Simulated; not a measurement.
Start from `NC1=CN1` and change one atom or group to get `[OH][GeH2][C]1=CN1`.

PBE0-D4/def2-TZVP geometries, multiplicity 1. Each molecule was computed in one conformer, which needn't be the lowest.

Scalar relativity is left out up to krypton.

```tsv
property	`NC1=CN1`
LUMO energy (B3LYP/def2-TZVPP) / eV	0.32
LUMO energy (ωB97M-V/def2-TZVPP) / eV	2.18
HOMO energy (PBE0/def2-TZVPP) / eV	-5.32
HOMO energy (PBE/def2-TZVPP) / eV	-4.10
HOMO–LUMO gap (B3LYP/def2-TZVPP) / eV	5.46
LUMO energy (PBE/def2-TZVPP) / eV	-0.33
```

Task: What does the change do to each property? (Estimate.)

Result: The calculation gave: 
```
                             property  `[OH][GeH2][C]1=CN1`  shift
  LUMO energy (B3LYP/def2-TZVPP) / eV                 -1.14  -1.46
LUMO energy (ωB97M-V/def2-TZVPP) / eV                  1.10  -1.08
   HOMO energy (PBE0/def2-TZVPP) / eV                 -6.20  -0.88
    HOMO energy (PBE/def2-TZVPP) / eV                 -4.92  -0.82
HOMO–LUMO gap (B3LYP/def2-TZVPP) / eV                  4.85  -0.61
    LUMO energy (PBE/def2-TZVPP) / eV                 -1.85  -1.52
```

With PBE0 the HOMO falls by 0.88 eV and the LUMO falls by 1.54 eV, so the gap narrows by about 0.66 eV. PBE moves the HOMO by -0.82 eV and ωB97M-V by -0.90 eV.

B3LYP here is the variant with VWN-RPA as its local correlation; programs differ in this.

Positive LUMOs are unbound, so they and the gaps depend on the basis.

Wall-clock times of runs on species here (8 to 10 atoms): PBE0-D4/def2-TZVPP single point (2 runs), 3.1 to 3.2 s each on 2 to 4 threads; B97M-V/def2-TZVPP single point, 8 s on 2 threads; PBE0-D4/def2-TZVP relaxation (2 runs), 35 to 46 s each on 2 to 4 threads; PBE0-D4/def2-TZVP vibrational analysis, 77 s on 2 threads. The processor was Arm Neoverse V1. The hosts were shared with other jobs. The program was a development build.
